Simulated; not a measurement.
Reactions of C₆H₁₁AlO₃, SMILES `CC1=CC(C)=[O+][Al-]([CH3])([OH])[O]1`.

Computed with an electronic-structure code on PBE0-D4/def2-TZVP structures; ΔE is electronic, products minus reactants. CCSD(T)/CBS is the MP2 limit (def2-TZVPP, def2-QZVPP) plus CCSD(T) − MP2 in def2-TZVPP, frozen cores. This one scheme is used for every species, atoms too. For atomizations the MP2-based limit and the directly extrapolated one differ by several kJ/mol either way, and by 10 to 25 for some Ge, Se and Sn compounds, so smaller differences from it don't rank the levels. Functionals use def2-TZVPP. No spin–orbit coupling; open shells (•) take unrestricted orbitals. Spin–orbit coupling would lower the free atoms: a little for Al, C, O. One conformer a species, not always the lowest.

```
                                                                                                reaction  ωB97M-V (eV)  CCSD(T)/CBS(def2) (eV)
`CC1=CC(C)=[O+][Al-]([CH3])([OH])[O]1` + `OB(O)O` → `CC1=CC(C)=[O+][B-](O)(O)O1` + `[CH3][Al]([OH])[OH]`          1.48                    1.49
`CC1=CC(C)=[O+][Al-]([CH3])([OH])[O]1` + `CB(C)O` → `CC1=CC(C)=[O+][B-](C)(C)O1` + `[CH3][Al]([OH])[OH]`          1.08                    1.05
              `CC1=CC(C)=[O+][Al-]([CH3])([OH])[O]1` + H–F → `CC1=CC(C)=[O+][Al-]([CH3])([F])[O]1` + H₂O         -0.70                   -0.69
                                      `CC1=CC(C)=[O+][Al-]([CH3])([OH])[O]1` → Al• + 6 C• + 11 H• + 3 O•         94.05                   93.73
              `CC1=CC(C)=[O+][Al-]([CH3])([OH])[O]1` + HCl → `CC1=CC(C)=[O+][Al-]([OH])([Cl])[O]1` + CH₄         -1.84                   -1.86
              `CC1=CC(C)=[O+][Al-]([CH3])([OH])[O]1` + H₂O → `CC1=CC(C)=[O+][Al-]([OH])([OH])[O]1` + CH₄         -1.46                   -1.46
               `CC1=CC(C)=[O+][Al-]([CH3])([OH])[O]1` + H–F → `CC1=CC(C)=[O+][Al-]([OH])([F])[O]1` + CH₄         -2.07                   -2.08
```

Largest T1 diagnostic: 0.018, for Al•.

Wall times of runs on species here (2 to 23 atoms): CCSD(T)/def2-QZVPP single point (5 runs), 0.75 to 11 s each on 2 threads, plus one NVIDIA H100 GPU for one of the runs; CCSD(T)/def2-TZVPP single point (14 runs), 0.25 to 80 s each on 2 to 5 threads, plus one NVIDIA H100 GPU for 8 of the runs. They ran on AMD EPYC 7R13 or Arm Neoverse V1 (where recorded). Some hosts and some GPUs were shared, so the times are rough. The program was a development build.
